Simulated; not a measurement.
The cluster CoC4. Charge 0, multiplicity 2. Geometry r2SCAN-D4/def2-SVP; atoms count from 1.

```xyz
5

Co   -0.346    0.783   -0.748
C    -1.676   -0.227    0.328
C     0.882   -0.364    0.302
C    -0.452   -0.574    0.594
C     1.593    0.382   -0.476
```

The charge 0 doublet is spin-contaminated (final ⟨S²⟩ up to 1.46, 0.75 for a pure state). At PBE0-D4/def2-TZVP a quartet of charge 0 lies 0.43 eV below the doublet, each at its own geometry. Another isomer (doublet) lies 0.17 eV lower at PBE0-D4/def2-TZVP.

Q: Estimate the Mulliken populations from the PBE0/def2-TZVP orbitals of the program.

A: 
```tsv
atom	charge (e)	spin (α − β)	d electrons
Co1	0.68	1.33	7.65
C2	-0.34	-0.42	–
C3	0.03	-0.08	–
C4	0.00	0.09	–
C5	-0.38	0.08	–
```
Mulliken values depend strongly on the basis.

Q: Where does the spin sit?

A: Summed by element: Co 1.33, C -0.33, of 1 unpaired in all. Largest on single atoms: Co1 1.33, C2 -0.42, C4 0.09.

Q: And the Mayer bond orders between heavy atoms (over 0.3)?

A: Co1–C2 0.80 (1.99 Å); Co1–C3 0.40 (1.98 Å); Co1–C4 0.53 (1.91 Å); Co1–C5 0.78 (2.00 Å); C2–C4 1.94 (1.30 Å); C3–C4 1.24 (1.38 Å); C3–C5 2.05 (1.29 Å).
